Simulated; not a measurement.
The numbers below are computed, except where a source is named.
The meitnerium anion Mt- inside a hard spherical wall (all orbitals vanish at R), configuration held at [Rn] 5f14 6d8 7s2 and not refilled when levels cross. Code: a radial shooting solver on a logarithmic mesh with Libxc functionals. Model: scalar-relativistic Kohn-Sham, r2SCAN, spin-polarised, spherical densities, finite nucleus; open shells are filled with parallel spins first (spin-orbit coupling, left out, can overturn this in heavy ions); meta-GGA in the generalised Kohn-Sham scheme; Fermi nuclear charge, rms radius 6.02 fm (estimated from 0.836 A^(1/3) + 0.57 fm). Eigenvalues in eV for spin up, with the zero of energy where the potential of the charges vanishes at infinity; a dash marks a level that is unbound or too diffuse for the functional's potential to be trusted. A positive occupied level is held by the wall or, in an anion where self-interaction has pushed it up, behind a barrier. The pressure on the wall is -dE/dV.

| R (bohr) | E (hartree) | kinetic (hartree) | e(6p) | e(5f) | e(7s) | e(6d) | e(7p, empty) | e(7d, empty) | pressure (GPa) |
|---|---|---|---|---|---|---|---|---|---|
| 10 | -43594.9692 | 56391.688 | -43.973 | -42.435 | -1.762 | 1.133 | 4.484 | 7.428 | 0.0318 |
| 7 | -43594.9475 | 56391.821 | -43.029 | -41.480 | -1.053 | 1.963 | 6.401 | 13.243 | 1.11 |
| 5 | -43594.7594 | 56392.829 | -39.480 | -37.759 | 2.006 | 5.082 | 12.193 | 26.169 | 24.0 |
| 4 | -43594.2001 | 56395.399 | -33.912 | -31.642 | 8.084 | 10.320 | 22.473 | 44.678 | 155 |
| 3.5 | -43593.3901 | 56398.850 | -28.754 | -25.741 | 15.201 | 15.701 | 33.982 | 62.990 | 451 |
| 3 | -43591.4782 | 56406.757 | -20.438 | -15.965 | 29.516 | 25.372 | 56.148 | 95.038 | 1520 |
| 2.5 | -43586.3143 | 56427.745 | -5.182 | 1.731 | 62.028 | 44.973 | 103.13 | 157.00 | 6320 |
| 1.5 | -43497.2800 | 56754.532 | 147.92 | 131.00 | 424.48 | 247.89 | 548.83 | 670.25 | 305000 |

Timing: 8 timed runs behind this needed 0.3 to 0.38 s of wall time each (median 0.32 s), on one thread (processor not recorded).
